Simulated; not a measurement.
Reactions of CH3BClFO, SMILES `OBC(F)Cl`.

Computed with an electronic-structure code on PBE0-D4/def2-TZVP structures; ΔE is electronic, products minus reactants. CCSD(T)/CBS is the MP2 limit (def2-TZVPP, def2-QZVPP) plus CCSD(T) − MP2 in def2-TZVPP, frozen cores. This one scheme is used for every species. One conformer a species, not always the lowest. Close contacts that the SMILES don't draw, and that count in the energies: Cl···B 2.39 Å in `CBC(F)Cl`.

Problem. Order these by ΔE at CCSD(T)/CBS, lowest first. (Best estimate.)
A. `OBC(F)Cl` + CH₄ → `CBC(F)Cl` + H₂O
B. `OBC(F)Cl` + `OCO` → `OBOCO` + `FCCl`
C. `OBC(F)Cl` + `C=CF` → `C=C(F)BO` + `FCCl`
D. `OBC(F)Cl` + H–F → `FC(F)Cl` + `BO`
E. `OBC(F)Cl` + `FC[SiH](F)[AlH2]` → `OB[SiH](F)[AlH2]` + `FCC(F)Cl`
F. `OBC(F)Cl` + H₂ → `OBCF` + HCl

Solution. B (-28.6 kcal/mol), F (-15.5 kcal/mol), C (-5.2 kcal/mol), E (+6.5 kcal/mol), D (+15.4 kcal/mol), A (+32.5 kcal/mol).

Largest T1 diagnostic: 0.014, for `OB[SiH](F)[AlH2]`.

Wall times of runs on species here: PBE0-D4/def2-TZVP vibrational analysis (15 runs), 0.15 s to 2.5 min each. They ran on 2 to 4 threads of various AMD EPYC and Arm Neoverse processors (where recorded). Some shared hosts; development build.
